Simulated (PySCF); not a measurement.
These are PBE-D3(BJ)/def2-TZVP // B3LYP-D3(BJ)/def2-TZVP run with PySCF 2.14.0 values and carry that method's errors. Isolated molecules, 0 K electronic values unless said otherwise. 

Reference species (SMILES): `C=[SiH2]` (neutral, multiplicity 3: the relaxed triplet, an excited state; the ground state is a singlet).

```json
{
  "dipole_moment": "0.75 D",
  "highest_occupied_spin_orbital": "-5.02 eV"
}
```

After one change: the dipole moment increases by 0.12 D; the highest occupied spin orbital falls by 0.24 eV.

Problem. Which change was made? The new species, also a neutral triplet at its own relaxed geometry, is one of these.
A) `[C-]#[S+]`
B) `[C]=[SiH2]`
C) `B=O`
D) `C=O`

Solution. C, `B=O` (HBO in its bent excited triplet state, not the linear singlet ground state)
